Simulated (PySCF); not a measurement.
Structure problem from calculated spectra and properties.

Formula: C7H15B.

| Item | Value |
| --- | --- |
| Polarisability | 94.6 au [wB97X-D/def2-SVPD] |
| 1H NMR | chemical shifts (computed TMS as zero) by class: 1.53 (4 H), 1.46 (2 H), 1.14 (4 H), 1.07 (2 H), 0.99 (3 H) ppm [GIAO PBE0/pcSseg-1] |
| Triplet | lowest triplet excitation (Tamm–Dancoff): 5.63 eV [TDA wB97X-D/def2-SVPD] |
| UV, first state | lowest singlet excitation: 6.06 eV (205 nm, f = 0.002) [TDDFT wB97X-D/def2-SVPD] |
| XPS | B1s 195.0, C1s 289.7 (×2), C1s 289.8, C1s 290.2, C1s 290.2 (×2), C1s 290.4 eV [ΔSCF SCAN, pcX-2 on the ionised atom, pcseg-1 elsewhere, spin-free X2C] |
| NMR, other nuclei | isotropic shieldings of nuclei other than C and H, by class: 15 (1 B) ppm [GIAO PBE0/pcSseg-1] |
| UV, strongest line | among the 10 lowest singlet transitions: S7 at 8.37 eV (148 nm, f = 0.038) [TDDFT wB97X-D/def2-SVPD] |
| 13C NMR | chemical shifts (computed TMS as zero) by class: 30.1 (1 C), 27.7 (2 C), 26.5 (2 C), 25.4 (1 C), 9.5 (1 C) ppm [GIAO PBE0/pcSseg-1] |
| Dipole | 0.06 D [wB97X-D/def2-SVPD] |
| Rotational structure | rotational constants A, B, C: 3.683, 1.243, 0.987 GHz [PBE0-D3(BJ)/def2-SVP] |

Gas-phase values; electronic properties from PySCF, density fitting. Levels stand in brackets. The structure is a single PBE0-D3(BJ)/def2-SVP conformer in the gas phase; no vibrational or solvent corrections. NMR values are class means; diastereotopic atoms form classes of their own.

Q: Propose a structure and show how it fits.

A: Numbering: `[CH3:1][CH2:2][B:3]1[CH2:4][CH2:5][CH2:6][CH2:7][CH2:8]1`. 7 carbons fall into 5 classes; from least to most shielded: ring CH2 carbon [C6] (30.1 ppm), ring sp3 carbon bound to boron [C4/C8] (27.7 ppm, 2 C, up to 3.8 ppm apart in this geometry), ring CH2 carbon [C5/C7] (26.5 ppm, 2 C), chain sp3 carbon bound to boron [C2] (25.4 ppm), methyl carbon [C1] (9.5 ppm). Hydrogen classes from least to most shielded: 4 H on 2 ring CH2 carbons, C5/C7 (1.53 ppm, a mean of values up to 0.6 ppm apart in this geometry), 2 H on a ring CH2 carbon, C6 (1.46 ppm), 4 H on 2 like atoms (sp3 carbon bound to boron), C4/C8 (1.14 ppm, a mean of values up to 1.4 ppm apart in this geometry), 2 H on an sp3 carbon bound to boron, C2 (1.07 ppm, a mean of values up to 0.7 ppm apart in this geometry), 3 H on a methyl carbon, C1 (0.99 ppm, a mean of values up to 0.6 ppm apart in this geometry). The other shieldings belong to: 15 ppm, three-coordinate boron [B3]. The core levels belong to: B1s 195.0 eV, three-coordinate boron [B3]; C1s 289.7 eV, sp3 carbon bound to boron [C4/C8]; C1s 289.8 eV, sp3 carbon bound to boron [C2]; C1s 290.2 eV, ring CH2 carbon [C6]; C1s 290.2 eV, ring CH2 carbon [C5/C7]; C1s 290.4 eV, methyl carbon [C1]. One atom of each topological class was ionised and stands for its class. The optimised geometry has point group C1 and is an asymmetric top. Structure: `B1(CCCCC1)CC`. Computed isomers that give other values at the same levels: `CB(C)CC=C(C)C` (13C chemical shifts (computed TMS as zero) by class: 135.7 (1 C), 132.7 (1 C), 36.1 (1 C), 28.1 (1 C), 18.1 (1 C), 15.0 (2 C) ppm); `BC/C(C)=C(\C)CC` (13C chemical shifts (computed TMS as zero) by class: 157.6 (1 C), 109.8 (1 C), 32.5 (1 C), 31.4 (1 C), 25.6 (1 C), 25.5 (1 C), 17.2 (1 C) ppm); `CC(C)(C)BC1CC1` (13C chemical shifts (computed TMS as zero) by class: 27.0 (3 C), 26.9 (1 C), 10.7 (1 C), 10.6 (2 C) ppm). The assignments are read from this structure; whether some other isomer fits the data as well wasn't checked.

Run times: 7 timed runs behind this (inputs of 23 atoms) took 38 s to 7.8 min of wall time each (median 90 s), on one thread of Arm Neoverse V2 or Intel Xeon at 2.7 GHz. Of these: PBE0/pcSseg-1 NMR shielding (4 runs), 38 to 90 s each; PBE0-D3(BJ)/def2-SVP geometry optimisation, 3 min; TDDFT wB97X-D/def2-SVPD, 7.8 min. The times give a sense of scale, and aren't a controlled comparison. The hosts were shared with other jobs.
